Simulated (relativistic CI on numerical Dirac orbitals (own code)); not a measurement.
# Slater and spin-orbit integrals, Cm¹⁹⁺

Computed by Dirac-Coulomb-Breit CI, orbitals from a KLI potential per configuration, model QED (radiative potential, 1s self-energy scaled to tabulated hydrogen-like ionisation energies), unscaled Slater integrals (own radial code, finite nucleus).

Slater integrals F^k, G^k are unscaled and averaged over j, outside the closed core [Kr] 4d10 4f14; ζ comes from projecting the Hamiltonian with its Breit term on Σ l·s of the shell.

- 5s²5p⁶5d⁹: ζ(5d) = 40185 cm⁻¹; <r>(5d) = 0.7479, <r^2>(5d) = 0.6287 (bohr units).
- 5s²5p⁶5d⁸5f: F^2(5d,5d) = 140510, F^4(5d,5d) = 96826, ζ(5d) = 40430, F^2(5d,5f) = 126390, F^4(5d,5f) = 85529, G^1(5d,5f) = 156230, G^3(5d,5f) = 99418, G^5(5d,5f) = 72217, ζ(5f) = 5372.1 cm⁻¹; <r>(5d) = 0.7467, <r^2>(5d) = 0.6269, <r>(5f) = 0.8606, <r^2>(5f) = 0.8399 (bohr units).
- 5s²5p⁵5d¹⁰: ζ(5p) = 416640 cm⁻¹; <r>(5p) = 0.6654, <r^2>(5p) = 0.4962 (bohr units).

(1) Give the Racah parameters of the d shell in 5s²5p⁶5d⁸5f.

In this model ζ of a weakly bound d, f or g electron outside closed shells comes out too small, for d by up to a factor of two or three and at times with the wrong sign; that of an outer p electron is too small as well.

Averages of the first 10 configurations, taken without configuration mixing, which lowers the lowest level and can move excited configurations by several eV; other configurations of the list can lie among them:

| Configuration | Parity | States | Average energy above the lowest level (eV) |
| --- | --- | --- | --- |
| 5s²5p⁶5d⁹ | even | 10 | 6.2 |
| 5s²5p⁶5d⁸5f | odd | 630 | 142.4 |
| 5s²5p⁵5d¹⁰ | odd | 6 | 158.8 |
| 5s²5p⁶5d⁸6s | even | 90 | 122.3 |
| 5s²5p⁶5d⁸5g | even | 810 | 261.0 |
| 5s5p⁶5d¹⁰ | even | 2 | 287.0 |
| 5s²5p⁶5d⁸6p | odd | 270 | 169.9 |
| 5s²5p⁵5d⁹5f | even | 840 | 293.9 |
| 5s²5p⁶5d⁷5f6s | odd | 3360 | 260.1 |
| 5s²5p⁶5d⁷6s6p | odd | 1440 | 287.7 |

Results:

(1) B = F²/49 − 5F⁴/441 = 1770 cm⁻¹ and C = 35F⁴/441 = 7685 cm⁻¹.

Timing: the run behind this took 1.6 s of wall time on one thread of Intel Xeon 6975P-C (Granite Rapids). The host was shared with other jobs, which can slow a run.
